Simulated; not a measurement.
Consider the formal exchange of groups at the Si–C bond: `C=C(F)[SiH3]` + `C=CNC` → `C=C([SiH3])NC` + `C=CF`.

Calculated with an electronic-structure code (gas phase, PBE0-D4/def2-TZVP geometries, no zero-point term in ΔE). CCSD(T)/CBS adds triple-zeta CCSD(T) − MP2 to the extrapolated MP2 energy (def2 sets, frozen cores). DFT in def2-TZVPP. Each species was taken in one conformer, which may not be the lowest.

`C=C(F)[SiH3]`:

Z-matrix (Å, degrees):
```
Si
C 1 1.877
H 1 1.485 2 109.8
H 1 1.485 2 109.8 3 119.7
H 1 1.483 2 107.6 3 -120.1
F 2 1.354 1 114.2 3 -59.8
C 2 1.323 1 126.7 3 120.2
H 7 1.084 2 121.6 1 180.0
H 7 1.082 2 119.7 1 -0.0
```

`C=CNC`:

Z-matrix (Å, degrees):
```
C
N 1 1.442
H 1 1.092 2 109.3
H 1 1.099 2 113.8 3 -120.7
H 1 1.091 2 109.7 3 117.7
C 2 1.375 1 119.3 3 50.6
H 2 1.009 1 114.4 3 -169.0
C 6 1.334 2 127.0 1 151.7
H 6 1.088 2 113.2 1 -31.2
H 8 1.085 6 122.1 2 -3.4
H 8 1.081 6 120.2 2 175.0
```

`C=C([SiH3])NC`:

Cartesian coordinates in Å:
```
C -0.633 0.913 1.688
C -0.209 0.213 0.624
Si -1.516 -0.564 -0.478
N 1.126 -0.014 0.353
C 1.585 -0.230 -0.996
H 0.062 1.395 2.372
H -1.686 1.000 1.916
H -1.305 -2.031 -0.616
H -2.838 -0.303 0.140
H -1.493 0.018 -1.848
H 1.758 0.533 0.920
H 2.629 -0.548 -0.976
H 1.504 0.656 -1.641
H 1.014 -1.038 -1.460
```

`C=CF`:

Cartesian coordinates in Å:
```
C -0.511 -0.272 0.396
C 0.487 0.247 -0.288
F 0.435 0.414 -1.613
H -1.426 -0.588 -0.088
H -0.415 -0.385 1.467
H 1.430 0.584 0.127
```

```
             level  ΔE (kJ/mol)
           ωB97X-V          2.4
CCSD(T)/def2-TZVPP         -0.3
```

(1) What does CCSD(T)/CBS give? (Estimate.)

Largest T1 diagnostic among the species: 0.013.

Results:

(1) Computed: +0.6 kJ/mol. The listed levels differ from it by 1.8, -0.9 kJ/mol.

The D4 term adds −6.8 kJ/mol with B3LYP and −3.8 kJ/mol with PBE0; it sums over pairs of atoms, weighted by their polarisabilities, and B3LYP, whose exchange is more repulsive, gets the larger term. In def2-TZVPP, CCSD(T) changes the Hartree–Fock value by −10.9 kJ/mol (the triples alone add −1.7 kJ/mol) and MP2 changes it by −12.8 kJ/mol.

B3LYP here is the variant with VWN-RPA as its local correlation; programs differ in this.

CCSD(T)/CBS has its own doubt, a few kJ/mol and more with outer-core shells, so smaller differences from it don't rank the levels.

Wall times of runs on species here (6 to 14 atoms): PBE0-D4/def2-TZVPP single point (4 runs), 1.1 to 3.7 s each on 2 to 4 threads; wB97X-V/def2-TZVPP single point (4 runs), 3.3 to 10 s each on 2 to 4 threads; PBE0-D4/def2-TZVP relaxation (4 runs), 8 to 35 s each on 2 to 4 threads; CCSD(T)/def2-TZVPP single point (4 runs), 9 s to 4.8 min each on 2 to 4 threads; PBE0-D4/def2-TZVP vibrational analysis (3 runs), 30 s to 2.2 min each on 2 threads. They ran on Arm Neoverse V1 or Arm Neoverse V2 (where recorded). Some hosts were shared, so the times are rough. The program was a development build.
